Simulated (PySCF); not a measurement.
Q: Give a PBE0-D3(BJ)/def2-SVP geometry of `CC#C[Si-]([SiH3])Cl`. (Charge -1.)

A: 
```
atom  x, y, z in Å
C1     2.748   -0.582   -0.017
C2     1.468   -0.020    0.380
C3     0.380    0.449    0.698
Si4   -1.248    1.072    1.421
Si5   -2.525   -0.164   -0.164
Cl6   -1.473    2.968    0.265
H7     3.487   -0.577    0.806
H8     3.194   -0.021   -0.857
H9     2.644   -1.629   -0.352
H10   -3.991    0.212   -0.147
H11   -2.140   -0.054   -1.621
H12   -2.544   -1.656    0.107
```

Any rigid rotation of these coordinates is as good. Atoms count from 1 in this order. The C–C distances run from 1.227 Å (C2≡C3, drawn triple) to 1.454 Å (C1–C2, drawn single), a spread of 0.227 Å. Si5 (SiH3 silicon) is distorted tetrahedral (angles from 103.3° to 117.9°). Si4 (silicon bonded to C, Cl and Si) is pyramidal (angles 99.7°, 92.4° and 92.1°, sum 284.2°, 1.12 Å off the plane of its three neighbours).

Bonds between heavy atoms (Å): C1–C2 1.454, C2≡C3 1.227, C3–Si4 1.887, Si4–Si5 2.381, Si4–Cl6 2.233.

Level of theory: PySCF 2.14.0, PBE0-D3(BJ)/def2-SVP geometry optimisation, gas phase.

Point group: C1 (no symmetry element, even within 0.4 Å). PBE0-D3(BJ)/def2-SVP frequencies: not computed here. The geometry's basis has no diffuse functions, a weakness for an anion.

Timing: the PBE0-D3(BJ)/def2-SVP geometry optimisation behind this (12 atoms in its input) took 43 s of wall time on one thread of Arm Neoverse V1, with a peak memory of 0.53 GiB. The host was shared with other jobs, which can slow a run.
